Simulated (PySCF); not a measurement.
# Computed structure and properties of [Ta(H2CO)4]3+

System: [Ta(H2CO)4]3+ (singlet); start: displaced along the imaginary mode (D2). Method: PySCF 2.14.0, RKS B3LYP, Ta def2-SVP with ECP60, O def2-SVP, C def2-SVP, H def2-SVP; non-relativistic Hamiltonian with scalar-relativistic core potentials where named; density fitting; no spin-orbit coupling.

Input of the relaxation:

```python
mol = gto.M(atom='''
Ta    -0.00000     0.00000    -0.00000
O      1.21500     1.10337     1.07598
C      1.97789     1.77159     1.82756
H      2.09286     1.45583     2.90783
H      2.52109     2.65983     1.38431
O     -1.21500    -1.10337     1.07598
C     -1.97789    -1.77159     1.82756
H     -2.09286    -1.45583     2.90783
H     -2.52109    -2.65983     1.38431
O      1.21500    -1.10337    -1.07598
C      1.97789    -1.77159    -1.82756
H      2.52109    -2.65983    -1.38431
H      2.09286    -1.45583    -2.90783
O     -1.21500     1.10337    -1.07598
C     -1.97789     1.77159    -1.82756
H     -2.52109     2.65983    -1.38431
H     -2.09286     1.45583    -2.90783''',
    basis={'Ta': 'def2-SVP', 'O': 'def2-SVP', 'C': 'def2-SVP', 'H': 'def2-SVP'},
    ecp={'Ta': 'def2-SVP'},
    charge=3, spin=0)
mf = dft.RKS(mol, xc='B3LYP')
mf.grids.atom_grid = (50, 194)
mf = mf.density_fit()  # fitting sets: Ta def2-universal-JKFIT, O def2-universal-JKFIT, C def2-universal-JKFIT, H def2-universal-JKFIT
mf.conv_tol = 1e-08; mf.max_cycle = 55
mf.kernel(dm0)  # dm0: converged density of the start geometry
# quasi-Newton relaxation in Cartesian coordinates to a largest gradient under 0.00045 Eh/bohr, steps kept in the point group
```

Run from Python with OMP_NUM_THREADS=4; the lines above give its settings. Where DIIS fails, smearing, a level shift and second-order steps follow.
It took 75 s on 4 threads of Intel(R) Xeon(R) 6975P-C (Granite Rapids), on a shared host, from the converged density of the start.

Course of the relaxation:

```csv
step,energy above end (eV),largest force component within the symmetry (eV/Å)
0,0.0982,0.774
1,0.0014,0.050
2,0.0017,0.046
3,0.0010,0.021
4,0.0008,0.009
5,0.0006,0.012
6,0.0004,0.012
7,0.0002,0.012
8,0.0000,0.020
9,0.0000,0.018
```

Relaxed geometry (D2):

```xyz
17

Ta    0.0000    0.0000    0.0000
O     1.1954    1.0964    1.1034
C     1.9333    1.7699    1.8729
H     1.9992    1.4969    2.9415
H     2.5031    2.6206    1.4570
O    -1.1954   -1.0964    1.1034
C    -1.9333   -1.7699    1.8729
H    -1.9992   -1.4969    2.9415
H    -2.5031   -2.6206    1.4570
O     1.1954   -1.0964   -1.1034
C     1.9333   -1.7699   -1.8729
H     2.5031   -2.6206   -1.4570
H     1.9992   -1.4969   -2.9415
O    -1.1954    1.0964   -1.1034
C    -1.9333    1.7699   -1.8729
H    -2.5031    2.6206   -1.4570
H    -1.9992    1.4969   -2.9415
```

```tsv
contact	Å
Ta1–O2 (H2CO)	1.962
Ta1–O6 (H2CO)	1.962
Ta1–O10 (H2CO)	1.962
Ta1–O14 (H2CO)	1.962
```

On the finer grid (75, 302):

```json
{
  "HOMO": "-18.04 eV",
  "LUMO": "-15.89 eV",
  "Dipole about the centre of mass": "0.00 D",
  "Set of Mulliken populations of Ta1 outside the core potential": "s 2.28, p 6.24, d 2.81, f 0.15",
  "D3(BJ) dispersion energy (not in the energies)": "-0.611 eV"
}
```

| atom | Mulliken (e) | Löwdin (e) | spin (e) |
| --- | --- | --- | --- |
| Ta1 | 1.53 | 0.67 | 0.00 |
| O2 | -0.32 | 0.01 | 0.00 |
| C3 | 0.29 | 0.38 | 0.00 |
| H4 | 0.20 | 0.09 | 0.00 |
| H5 | 0.20 | 0.10 | 0.00 |
| O6 | -0.32 | 0.01 | 0.00 |
| C7 | 0.29 | 0.38 | 0.00 |
| H8 | 0.20 | 0.09 | 0.00 |
| H9 | 0.20 | 0.10 | 0.00 |
| O10 | -0.32 | 0.01 | 0.00 |
| C11 | 0.29 | 0.38 | 0.00 |
| H12 | 0.20 | 0.10 | 0.00 |
| H13 | 0.20 | 0.09 | 0.00 |
| O14 | -0.32 | 0.01 | 0.00 |
| C15 | 0.29 | 0.38 | 0.00 |
| H16 | 0.20 | 0.10 | 0.00 |
| H17 | 0.20 | 0.09 | 0.00 |

On the grid (50, 194), as all that follows. Harmonic modes: a minimum within the noise of the softest modes; lowest 25 cm⁻¹ (negative: unstable), highest 3204 cm⁻¹, zero-point energy 3.203 eV.

Taking off one H2CO (charge 0, singlet; the rest: singlet) in vacuum, both parts rigid, costs 4.67 eV; the small basis without counterpoise inflates it. Parting with an electron moved from the ligand to the metal can be far cheaper, even downhill.

Rigid scan of H2CO along the line from its metal, all other atoms held (where the atom bridges, its other bond changes as well):

(distance to O2 (Å), energy (eV)): (1.66, 1.435), (1.76, 0.521), (1.86, 0.107), (1.96, 0.000), (2.06, 0.076), (2.16, 0.256), (2.36, 0.755)

One start shape was tried, so this needn't be the lowest isomer.
